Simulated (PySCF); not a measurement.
BFH6O2Si2. Atoms are numbered in the order given.

```xyz
12

Si    -1.7564    -0.0517     0.1636
F     -2.9788    -0.0788    -0.9202
Si     0.3264     0.0028    -0.9119
B      1.8055     0.0527     0.5082
O      2.3971    -1.0778     0.9812
O      2.2202     1.2167     1.0789
H     -1.9328     1.1587     1.0221
H     -1.8780    -1.2683     1.0219
H      0.3517     1.2220    -1.7850
H      0.4281    -1.2110    -1.7869
H      2.0962    -1.8839     0.5487
H      1.7974     2.0019     0.7154
```
Charge 0, spin multiplicity 1.

Geometry: r2SCAN-D4/def2-SVP. The structure was generated by enumeration, and PubChem lists no compound with its InChIKey, so it may never have been made. One conformer was computed; it need not be the lowest.

The numbers are results of PySCF with CAM-B3LYP/def2-TZVP, not measurements.

ESP charges are fitted to the potential on shells at 1.4 to 2.0 van der Waals radii. Atomic charges (e):

```tsv
atom	IAO	meta-Löwdin	Mulliken	Löwdin	ESP fit
Si1	0.85	0.74	[?]	0.12	0.47
F2	-0.55	-0.51	[?]	-0.04	-0.27
Si3	0.21	0.15	-0.10	0.21	-0.10
B4	0.31	0.29	0.22	-1.00	0.46
O5	-0.54	-0.50	[?]	0.20	-0.56
O6	-0.54	-0.50	[?]	0.20	-0.56
H7	-0.15	-0.11	-0.06	-0.04	-0.10
H8	-0.14	-0.11	-0.05	-0.04	-0.09
H9	-0.10	-0.08	-0.02	-0.01	-0.02
H10	-0.10	-0.08	-0.03	-0.01	-0.02
H11	0.38	0.36	[?]	0.21	0.39
H12	0.38	0.36	[?]	0.21	0.39
```

Problem. Some entries are withheld; supply them. (The exact figures need the calculation; the answer reports its results.)

Solution. 
- Si1, Mulliken: 0.44
- F2, Mulliken: -0.33
- O5, Mulliken: -0.36
- O6, Mulliken: -0.36
- H11, Mulliken: 0.33
- H12, Mulliken: 0.33

Computed Mayer and Wiberg (Löwdin basis) orders of the bonds:
```json
[
 {"bond": "Si1–F2", "Mayer": "1.04", "Wiberg": "1.69"},
 {"bond": "Si1–Si3", "Mayer": "0.96", "Wiberg": "1.10"},
 {"bond": "Si3–B4", "Mayer": "0.94", "Wiberg": "1.08"},
 {"bond": "B4–O5", "Mayer": "1.34", "Wiberg": "2.03"},
 {"bond": "B4–O6", "Mayer": "1.33", "Wiberg": "2.02"},
 {"bond": "Si1–H7", "Mayer": "0.93", "Wiberg": "0.94"},
 {"bond": "Si1–H8", "Mayer": "0.93", "Wiberg": "0.95"},
 {"bond": "Si3–H9", "Mayer": "0.95", "Wiberg": "0.90"},
 {"bond": "Si3–H10", "Mayer": "0.95", "Wiberg": "0.90"},
 {"bond": "O5–H11", "Mayer": "0.88", "Wiberg": "0.94"},
 {"bond": "O6–H12", "Mayer": "0.88", "Wiberg": "0.94"}
]
```
